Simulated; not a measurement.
Th14+, 76 electrons, occupied as [Xe] 4f14 5d8. Calculated with a radial shooting solver on a logarithmic mesh with Libxc functionals: scalar-relativistic Kohn-Sham, PBEsol, spin-unpolarised, spherical densities, point nucleus.

Unscreened Slater integrals over Kohn-Sham orbitals (hartree).

F0(5d,5d): 1.0281
F2(5d,5d): 0.55034
F4(5d,5d): 0.37777
F0(5d,5p): 1.0911
F2(5d,5p): 0.57661
G1(5d,5p): 0.72033
G3(5d,5p): 0.45697
F0(5d,5s): 1.1351
G2(5d,5s): 0.51112
F0(5d,4f): 1.2924
F2(5d,4f): 0.36183
F4(5d,4f): 0.17837
G1(5d,4f): 0.10540
G3(5d,4f): 0.11043
G5(5d,4f): 0.092210
F0(5p,5p): 1.1719
F2(5p,5p): 0.63495
F0(5p,5s): 1.2309
G1(5p,5s): 0.82085
F0(5p,4f): 1.4388
F2(5p,4f): 0.45575
G2(5p,4f): 0.14467
G4(5p,4f): 0.13209
F0(5s,5s): 1.3043
F0(5s,4f): 1.5702
G3(5s,4f): 0.18628
F0(4f,4f): 2.4662
F2(4f,4f): 1.2679
F4(4f,4f): 0.81769
F6(4f,4f): 0.59508

Derived for the open shells (J is the average intra-shell exchange parameter used in DFT+U). 5d: Racah B = F2/49 - 5 F4/441 = 0.006948 hartree, C = 35 F4/441 = 0.02998 hartree, C/B = 4.31, F4/F2 = 0.686, J = (F2 + F4)/14 = 0.06629 hartree.

Cost: the calculation behind this took 0.21 s on one thread (processor not recorded).
